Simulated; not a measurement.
System: C4H2ISe, net charge -1, singlet state. It need not be the lowest isomer of its formula. Whether it binds its extra electron was not tested at this geometry. 
Structure (B3LYP-D3(BJ)/def2-TZVP minimum search):
```
C
C 1 1.3585
H 2 1.0782 1 128.39
C 1 1.4113 2 122.91 3 180.00
C 4 1.3381 1 109.29 2 0.00
H 5 1.0807 4 132.09 1 -180.00
Se 2 1.8755 3 121.48 1 180.00
I 1 2.1871 2 115.99 3 0.00
```
Charge -1, spin multiplicity 1.

Basis-set convergence of Hartree-Fock and CCSD correlation energies (hartree) with the program. Correlated levels leave the core frozen unless marked. No spin-orbit coupling. The frozen core is the preceding noble-gas configuration, with the filled d and f shells of earlier blocks. Past Kr the def2 sets carry scalar-relativistic core potentials. This anion needs diffuse functions, which these sets lack.

The Hartree-Fock reference is unstable (checked in the largest basis), which strains HF and MP2. 

```json
[
 {"basis": "def2-SVP", "functions": "124", "E(HF)": "-2848.62288", "E(corr, CCSD)": "-0.77594"},
 {"basis": "def2-TZVPP", "functions": "250", "E(HF)": "-2849.11005", "E(corr, CCSD)": "-0.96174"},
 {"basis": "def2-QZVPP", "functions": "459", "E(HF)": "___", "E(corr, CCSD)": "___"}
]
```

Question: Some entries are withheld; supply them.

Answer: 
- def2-QZVPP, E(HF): -2849.16582
- def2-QZVPP, E(corr, CCSD): -1.02499
